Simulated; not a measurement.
Results at the PBE0-D4/def2-TZVP geometry: HOMO–LUMO gap (B3LYP/def2-TZVPP) 4.11 eV; ideal-gas entropy at 298 K and 1 bar (rigid rotor, harmonic PBE0-D4/def2-TZVP) 384 J/(mol·K); LUMO energy (B3LYP/def2-TZVPP) -1.57 eV.

(1) Which molecule gave them?
A. `N=CC1CO1`
B. `[F][Al]([SiH3])[SH]`
C. `C[Si]1([SiH3])[BH][AlH]1`
D. `[AlH2][CH]1[SiH2]B1[SiH3]`

Results:

(1) C. The others give `[F][Al]([SiH3])[SH]`: 6.08, 366, -1.65; `[AlH2][CH]1[SiH2]B1[SiH3]`: 4.84, 384, -2.02; `N=CC1CO1`: 6.79, 297, -0.86.

B3LYP here is the variant with VWN-RPA as its local correlation; programs differ in this.

Wall-clock times of runs on species here: PBE0-D4/def2-TZVP vibrational analysis (4 runs), 56 s to 3.9 min each. They ran on 2 to 4 threads of AMD EPYC 9B45 or AMD EPYC 9R45 (where recorded). Some shared hosts; development build.
